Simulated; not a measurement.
Molecular dynamics of AlBH5NS

Input:

```yaml
crystal:
  periodic: [false, false, false]
  atoms:
    - { symbol: B, position_ang: [-1.792409, 0.775682, 0.013574] }
    - { symbol: S, position_ang: [-1.193253, 0.417971, 1.657224] }
    - { symbol: Al, position_ang: [0.530866, -1.019989, 1.175485] }
    - { symbol: "N", position_ang: [1.331169, -0.496245, -0.479429] }
    - { symbol: H, position_ang: [-2.724123, 1.524696, -0.082703] }
    - { symbol: H, position_ang: [-1.298819, 0.296205, -0.973945] }
    - { symbol: H, position_ang: [2.185026, -0.687697, 0.75561] }
    - { symbol: H, position_ang: [1.817339, -1.214959, -1.027726] }
    - { symbol: H, position_ang: [1.232606, 0.358037, -1.055189] }
basis:
  gaussian: { orbitals: def2-mTZVP }
hamiltonian:
  xc: pbe
md:
  timestep: 0.5
  n_steps: 200
  ensemble: nve
  temperature: 100.0
  initial_velocities: maxwell_boltzmann
  seed: 2812
```

Command:

```bash
$ dft run input.yaml --threads 2 --pin off --max-ram 3072MiB --backend cpu --events-out ev --progress --plain --runs-dir out
```

It starts at the highest image of a converged band. Of that band: The profile has 2 maxima (images 3, 6) with wells between them (image 4): this band takes more than one step, which may be the mechanism or a detour left from its start path. Neighbouring images differ by up to 1.7 eV, so the band resolves the path poorly. A vibrational analysis at the climbing image gives one clearly imaginary mode, 1283i cm⁻¹: a first-order saddle point.

Output, in part (one step line in 3, the closing report, with atoms numbered from 0):

```
md step     0: t =     0.00 fs  T =   100.0 K  F+E_penalty+E_count = -19668.96193502 eV  E_kin = 0.090482 eV  conserved = -19668.87145303 eV  (30 SCF iters)
md step     3: t =     1.50 fs  T =    85.1 K  F+E_penalty+E_count = -19668.94819776 eV  E_kin = 0.077007 eV  conserved = -19668.87119055 eV  (34 SCF iters)
md step     6: t =     3.00 fs  T =    70.4 K  F+E_penalty+E_count = -19668.93469087 eV  E_kin = 0.063661 eV  conserved = -19668.87103013 eV  (34 SCF iters)
md step     9: t =     4.50 fs  T =    77.1 K  F+E_penalty+E_count = -19668.94103158 eV  E_kin = 0.069790 eV  conserved = -19668.87124163 eV  (35 SCF iters)
md step    12: t =     6.00 fs  T =    81.3 K  F+E_penalty+E_count = -19668.94479474 eV  E_kin = 0.073547 eV  conserved = -19668.87124755 eV  (33 SCF iters)
md step    15: t =     7.50 fs  T =    82.8 K  F+E_penalty+E_count = -19668.94594703 eV  E_kin = 0.074914 eV  conserved = -19668.87103298 eV  (33 SCF iters)
md step    18: t =     9.00 fs  T =   108.4 K  F+E_penalty+E_count = -19668.96911967 eV  E_kin = 0.098103 eV  conserved = -19668.87101686 eV  (33 SCF iters)
md step    21: t =    10.50 fs  T =   169.7 K  F+E_penalty+E_count = -19669.02431323 eV  E_kin = 0.153586 eV  conserved = -19668.87072722 eV  (32 SCF iters)
md step    24: t =    12.00 fs  T =   310.3 K  F+E_penalty+E_count = -19669.15110688 eV  E_kin = 0.280781 eV  conserved = -19668.87032571 eV  (32 SCF iters)
md step    27: t =    13.50 fs  T =   587.0 K  F+E_penalty+E_count = -19669.40198972 eV  E_kin = 0.531148 eV  conserved = -19668.87084195 eV  (31 SCF iters)
md step    30: t =    15.00 fs  T =   911.9 K  F+E_penalty+E_count = -19669.69986267 eV  E_kin = 0.825130 eV  conserved = -19668.87473294 eV  (31 SCF iters)
md step    33: t =    16.50 fs  T =   933.4 K  F+E_penalty+E_count = -19669.71639243 eV  E_kin = 0.844553 eV  conserved = -19668.87183919 eV  (31 SCF iters)
md step    36: t =    18.00 fs  T =  1040.5 K  F+E_penalty+E_count = -19669.81485454 eV  E_kin = 0.941500 eV  conserved = -19668.87335483 eV  (31 SCF iters)
md step    39: t =    19.50 fs  T =  1104.0 K  F+E_penalty+E_count = -19669.87405282 eV  E_kin = 0.998880 eV  conserved = -19668.87517312 eV  (31 SCF iters)
md step    42: t =    21.00 fs  T =   839.6 K  F+E_penalty+E_count = -19669.63047231 eV  E_kin = 0.759680 eV  conserved = -19668.87079281 eV  (31 SCF iters)
md step    45: t =    22.50 fs  T =   775.4 K  F+E_penalty+E_count = -19669.57128078 eV  E_kin = 0.701557 eV  conserved = -19668.86972355 eV  (31 SCF iters)
md step    48: t =    24.00 fs  T =  1097.0 K  F+E_penalty+E_count = -19669.86387624 eV  E_kin = 0.992543 eV  conserved = -19668.87133354 eV  (31 SCF iters)
md step    51: t =    25.50 fs  T =  1529.6 K  F+E_penalty+E_count = -19670.26133846 eV  E_kin = 1.384037 eV  conserved = -19668.87730150 eV  (31 SCF iters)
md step    54: t =    27.00 fs  T =  1376.1 K  F+E_penalty+E_count = -19670.11923634 eV  E_kin = 1.245104 eV  conserved = -19668.87413233 eV  (31 SCF iters)
md step    57: t =    28.50 fs  T =  1207.3 K  F+E_penalty+E_count = -19669.96350230 eV  E_kin = 1.092361 eV  conserved = -19668.87114174 eV  (31 SCF iters)
md step    60: t =    30.00 fs  T =  1298.5 K  F+E_penalty+E_count = -19670.05139740 eV  E_kin = 1.174869 eV  conserved = -19668.87652793 eV  (31 SCF iters)
md step    63: t =    31.50 fs  T =   972.0 K  F+E_penalty+E_count = -19669.75024259 eV  E_kin = 0.879504 eV  conserved = -19668.87073895 eV  (31 SCF iters)
md step    66: t =    33.00 fs  T =   844.3 K  F+E_penalty+E_count = -19669.63339035 eV  E_kin = 0.763897 eV  conserved = -19668.86949291 eV  (31 SCF iters)
md step    69: t =    34.50 fs  T =  1133.4 K  F+E_penalty+E_count = -19669.89741211 eV  E_kin = 1.025483 eV  conserved = -19668.87192892 eV  (31 SCF iters)
md step    72: t =    36.00 fs  T =  1448.0 K  F+E_penalty+E_count = -19670.18811224 eV  E_kin = 1.310145 eV  conserved = -19668.87796739 eV  (31 SCF iters)
md step    75: t =    37.50 fs  T =  1207.2 K  F+E_penalty+E_count = -19669.96251223 eV  E_kin = 1.092334 eV  conserved = -19668.87017784 eV  (31 SCF iters)
md step    78: t =    39.00 fs  T =  1209.9 K  F+E_penalty+E_count = -19669.97024584 eV  E_kin = 1.094744 eV  conserved = -19668.87550193 eV  (31 SCF iters)
md step    81: t =    40.50 fs  T =  1092.0 K  F+E_penalty+E_count = -19669.86223496 eV  E_kin = 0.988090 eV  conserved = -19668.87414463 eV  (31 SCF iters)
md step    84: t =    42.00 fs  T =   750.0 K  F+E_penalty+E_count = -19669.54846027 eV  E_kin = 0.678646 eV  conserved = -19668.86981398 eV  (32 SCF iters)
md step    87: t =    43.50 fs  T =   753.2 K  F+E_penalty+E_count = -19669.55131365 eV  E_kin = 0.681526 eV  conserved = -19668.86978728 eV  (32 SCF iters)
md step    90: t =    45.00 fs  T =  1115.3 K  F+E_penalty+E_count = -19669.88262380 eV  E_kin = 1.009168 eV  conserved = -19668.87345599 eV  (32 SCF iters)
md step    93: t =    46.50 fs  T =  1295.3 K  F+E_penalty+E_count = -19670.04996162 eV  E_kin = 1.172028 eV  conserved = -19668.87793359 eV  (31 SCF iters)
md step    96: t =    48.00 fs  T =  1047.3 K  F+E_penalty+E_count = -19669.81609081 eV  E_kin = 0.947619 eV  conserved = -19668.86847181 eV  (31 SCF iters)
md step    99: t =    49.50 fs  T =  1173.7 K  F+E_penalty+E_count = -19669.93928923 eV  E_kin = 1.061955 eV  conserved = -19668.87733389 eV  (31 SCF iters)
md step   102: t =    51.00 fs  T =   933.7 K  F+E_penalty+E_count = -19669.71726131 eV  E_kin = 0.844815 eV  conserved = -19668.87244646 eV  (31 SCF iters)
md step   105: t =    52.50 fs  T =   651.1 K  F+E_penalty+E_count = -19669.45878458 eV  E_kin = 0.589156 eV  conserved = -19668.86962853 eV  (32 SCF iters)
md step   108: t =    54.00 fs  T =   755.1 K  F+E_penalty+E_count = -19669.55384561 eV  E_kin = 0.683213 eV  conserved = -19668.87063301 eV  (32 SCF iters)
md step   111: t =    55.50 fs  T =  1088.6 K  F+E_penalty+E_count = -19669.85982208 eV  E_kin = 0.985027 eV  conserved = -19668.87479496 eV  (31 SCF iters)
md step   114: t =    57.00 fs  T =  1137.2 K  F+E_penalty+E_count = -19669.90281972 eV  E_kin = 1.028998 eV  conserved = -19668.87382149 eV  (31 SCF iters)
md step   117: t =    58.50 fs  T =  1086.3 K  F+E_penalty+E_count = -19669.85540909 eV  E_kin = 0.982943 eV  conserved = -19668.87246642 eV  (31 SCF iters)
md step   120: t =    60.00 fs  T =  1048.1 K  F+E_penalty+E_count = -19669.82373260 eV  E_kin = 0.948382 eV  conserved = -19668.87535026 eV  (31 SCF iters)
md step   123: t =    61.50 fs  T =   702.0 K  F+E_penalty+E_count = -19669.50625477 eV  E_kin = 0.635190 eV  conserved = -19668.87106499 eV  (32 SCF iters)
md step   126: t =    63.00 fs  T =   525.1 K  F+E_penalty+E_count = -19669.34485286 eV  E_kin = 0.475109 eV  conserved = -19668.86974360 eV  (32 SCF iters)
md step   129: t =    64.50 fs  T =   734.1 K  F+E_penalty+E_count = -19669.53542902 eV  E_kin = 0.664261 eV  conserved = -19668.87116752 eV  (31 SCF iters)
md step   132: t =    66.00 fs  T =  1088.2 K  F+E_penalty+E_count = -19669.86054637 eV  E_kin = 0.984632 eV  conserved = -19668.87591398 eV  (31 SCF iters)
md step   135: t =    67.50 fs  T =  1060.3 K  F+E_penalty+E_count = -19669.83186600 eV  E_kin = 0.959394 eV  conserved = -19668.87247162 eV  (30 SCF iters)
md step   138: t =    69.00 fs  T =  1010.8 K  F+E_penalty+E_count = -19669.78803026 eV  E_kin = 0.914599 eV  conserved = -19668.87343147 eV  (30 SCF iters)
md step   141: t =    70.50 fs  T =   890.3 K  F+E_penalty+E_count = -19669.67981189 eV  E_kin = 0.805602 eV  conserved = -19668.87420971 eV  (31 SCF iters)
md step   144: t =    72.00 fs  T =   560.1 K  F+E_penalty+E_count = -19669.37707218 eV  E_kin = 0.506812 eV  conserved = -19668.87026056 eV  (31 SCF iters)
md step   147: t =    73.50 fs  T =   505.1 K  F+E_penalty+E_count = -19669.32717341 eV  E_kin = 0.456998 eV  conserved = -19668.87017551 eV  (31 SCF iters)
md step   150: t =    75.00 fs  T =   754.5 K  F+E_penalty+E_count = -19669.55605876 eV  E_kin = 0.682732 eV  conserved = -19668.87332699 eV  (31 SCF iters)
md step   153: t =    76.50 fs  T =   883.1 K  F+E_penalty+E_count = -19669.67348794 eV  E_kin = 0.799073 eV  conserved = -19668.87441499 eV  (31 SCF iters)
md step   156: t =    78.00 fs  T =   847.5 K  F+E_penalty+E_count = -19669.63828132 eV  E_kin = 0.766842 eV  conserved = -19668.87143938 eV  (31 SCF iters)
md step   159: t =    79.50 fs  T =   874.3 K  F+E_penalty+E_count = -19669.66606177 eV  E_kin = 0.791097 eV  conserved = -19668.87496460 eV  (31 SCF iters)
md step   162: t =    81.00 fs  T =   644.5 K  F+E_penalty+E_count = -19669.45488582 eV  E_kin = 0.583168 eV  conserved = -19668.87171741 eV  (31 SCF iters)
md step   165: t =    82.50 fs  T =   479.1 K  F+E_penalty+E_count = -19669.30396611 eV  E_kin = 0.433469 eV  conserved = -19668.87049715 eV  (31 SCF iters)
md step   168: t =    84.00 fs  T =   580.3 K  F+E_penalty+E_count = -19669.39634893 eV  E_kin = 0.525088 eV  conserved = -19668.87126101 eV  (31 SCF iters)
md step   171: t =    85.50 fs  T =   815.3 K  F+E_penalty+E_count = -19669.61210570 eV  E_kin = 0.737667 eV  conserved = -19668.87443854 eV  (31 SCF iters)
md step   174: t =    87.00 fs  T =   827.5 K  F+E_penalty+E_count = -19669.62167757 eV  E_kin = 0.748709 eV  conserved = -19668.87296851 eV  (31 SCF iters)
md step   177: t =    88.50 fs  T =   770.0 K  F+E_penalty+E_count = -19669.56978675 eV  E_kin = 0.696713 eV  conserved = -19668.87307354 eV  (30 SCF iters)
md step   180: t =    90.00 fs  T =   660.9 K  F+E_penalty+E_count = -19669.47124161 eV  E_kin = 0.597995 eV  conserved = -19668.87324644 eV  (32 SCF iters)
md step   183: t =    91.50 fs  T =   461.5 K  F+E_penalty+E_count = -19669.28847857 eV  E_kin = 0.417589 eV  conserved = -19668.87088914 eV  (32 SCF iters)
md step   186: t =    93.00 fs  T =   451.7 K  F+E_penalty+E_count = -19669.27936158 eV  E_kin = 0.408733 eV  conserved = -19668.87062837 eV  (32 SCF iters)
md step   189: t =    94.50 fs  T =   677.9 K  F+E_penalty+E_count = -19669.48551454 eV  E_kin = 0.613386 eV  conserved = -19668.87212827 eV  (31 SCF iters)
md step   192: t =    96.00 fs  T =   910.4 K  F+E_penalty+E_count = -19669.69804117 eV  E_kin = 0.823713 eV  conserved = -19668.87432769 eV  (31 SCF iters)
md step   195: t =    97.50 fs  T =   917.9 K  F+E_penalty+E_count = -19669.70326710 eV  E_kin = 0.830564 eV  conserved = -19668.87270346 eV  (30 SCF iters)
md step   198: t =    99.00 fs  T =   811.0 K  F+E_penalty+E_count = -19669.60773225 eV  E_kin = 0.733803 eV  conserved = -19668.87392888 eV  (31 SCF iters)
md step   200: t =   100.00 fs  T =   643.8 K  F+E_penalty+E_count = -19669.45493501 eV  E_kin = 0.582503 eV  conserved = -19668.87243171 eV  (31 SCF iters)
Total energy: -19669.45497937 eV, -722.8391380565 hartree
Atom 0 at    -1.615680     0.954684    -0.061442 Å, force    -0.635221     0.175840     0.211106 eV/Å
Atom 1 at    -1.259465     0.351242     1.595953 Å, force    -0.013078     0.147382     0.016926 eV/Å
Atom 2 at     0.417040    -1.235430     1.887774 Å, force    -0.016842    -0.011298    -0.274000 eV/Å
Atom 3 at     1.556695    -0.228455    -1.438806 Å, force    -0.203222    -0.830112     3.970590 eV/Å
Atom 4 at    -2.495921     1.804577    -0.115233 Å, force     0.459013    -0.316568    -0.051585 eV/Å
Atom 5 at    -1.111960     0.519372    -1.055695 Å, force     0.083391     0.023288     0.014683 eV/Å
Atom 6 at     2.202176    -0.046057    -0.640921 Å, force     0.854208    -0.667219    -1.566036 eV/Å
Atom 7 at     1.838780    -0.219053    -2.374254 Å, force     1.127424     0.435296    -1.502207 eV/Å
Atom 8 at     0.902534     0.465785    -1.179386 Å, force    -1.655672     1.043390    -0.819478 eV/Å
Dipole moment:     0.452811    -0.054859    -0.075041 e Å
```

The run went to its last step. The conserved energy stayed within 0.84 meV per atom of its start (net change -0.11 meV per atom), so the integration is sound. The system heated up, since it started high on the potential surface and ran downhill. A run of 0.1 ps of so small a system gives no equilibrium averages. The orbitals stay closed-shell, which can raise the energy where a bond breaks towards radicals; this wasn't checked here.

The step under study would form N4–H7 and break Al3–H7. These pairs go: N4–H7 1.51 → 1.04 Å, Al3–H7 1.74 → 3.32 Å. In the last frame they stand as after the step (other bonds may differ from the relaxed reactants and products). Also parted: Al3–N4 1.91 → 3.66 Å. It ends as AlBH2S + H3N. Pairs count as bonded within 1.25 times the sum of covalent radii (0.12 Å more for H–H).

Last frame:

```xyz
9
Properties=species:S:1:pos:R:3
B -1.616 0.955 -0.061
S -1.260 0.351 1.596
Al 0.417 -1.235 1.888
N 1.557 -0.229 -1.439
H -2.496 1.805 -0.115
H -1.112 0.519 -1.056
H 2.202 -0.046 -0.641
H 1.839 -0.219 -2.374
H 0.902 0.466 -1.179
```

Time of the run: 5.1 min on 2 threads of Arm Neoverse V1, with other jobs on the host, peak memory 0.13 GiB.
